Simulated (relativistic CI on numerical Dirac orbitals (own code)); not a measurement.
## Slater and spin-orbit integrals, Db10+

These numbers are calculated, not measured: Dirac-Coulomb-Breit CI, separate exchange-only KLI orbitals for each configuration, model QED (radiative potential, 1s self-energy scaled to tabulated hydrogen-like ionisation energies), unscaled Slater integrals (own radial code, finite nucleus).

Slater integrals F^k, G^k are unscaled and averaged over j, outside the closed core [Xe] 4f14 5d10; ζ comes from projecting the Hamiltonian with its Breit term on Σ l·s of the shell.

- 5f⁹6s²6p⁶: F^2(5f,5f) = 126050, F^4(5f,5f) = 84303, F^6(5f,5f) = 62723, ζ(5f) = 8698 cm⁻¹; <r>(5f) = 0.8063, <r^2>(5f) = 0.7505 (bohr units).
- 5f¹¹6s²6p⁴: F^2(5f,5f) = 123600, F^4(5f,5f) = 82494, F^6(5f,5f) = 61299, ζ(5f) = 8067.2, F^2(6p,6p) = 87475, F^2(5f,6p) = 79656, G^2(5f,6p) = 42335, G^4(5f,6p) = 33495, ζ(6p) = 167310 cm⁻¹; <r>(5f) = 0.8213, <r^2>(5f) = 0.7801, <r>(6p) = 1.228, <r^2>(6p) = 1.681 (bohr units).
- 5f¹⁰6s²6p⁵: F^2(5f,5f) = 124830, F^4(5f,5f) = 83399, F^6(5f,5f) = 62011, ζ(5f) = 8381.8, F^2(5f,6p) = 80057, G^2(5f,6p) = 42035, G^4(5f,6p) = 33369, ζ(6p) = 170410 cm⁻¹; <r>(5f) = 0.8138, <r^2>(5f) = 0.7651, <r>(6p) = 1.221, <r^2>(6p) = 1.66 (bohr units).

Averages of the first 8 configurations, taken without configuration mixing, which lowers the lowest level and can move excited configurations by several eV; other configurations of the list can lie among them:

```json
{"Configuration": "5f⁹6s²6p⁶", "Parity": "odd", "States": "2002", "Average energy above the lowest level (eV)": "31.8"}
{"Configuration": "5f¹¹6s²6p⁴", "Parity": "odd", "States": "5460", "Average energy above the lowest level (eV)": "31.3"}
{"Configuration": "5f¹⁰6s²6p⁵", "Parity": "odd", "States": "6006", "Average energy above the lowest level (eV)": "30.5"}
{"Configuration": "5f¹¹6s6p⁵", "Parity": "even", "States": "4368", "Average energy above the lowest level (eV)": "87.0"}
{"Configuration": "5f¹¹6p⁶", "Parity": "odd", "States": "364", "Average energy above the lowest level (eV)": "146.7"}
{"Configuration": "5f¹⁰6s6p⁶", "Parity": "even", "States": "2002", "Average energy above the lowest level (eV)": "88.4"}
{"Configuration": "5f⁸6s²6p⁶7s", "Parity": "even", "States": "6006", "Average energy above the lowest level (eV)": "111.0"}
{"Configuration": "5f¹⁰6p⁶7s", "Parity": "even", "States": "2002", "Average energy above the lowest level (eV)": "222.1"}
```

The run behind this took 1.3 s (wall time) on one thread (processor not recorded).
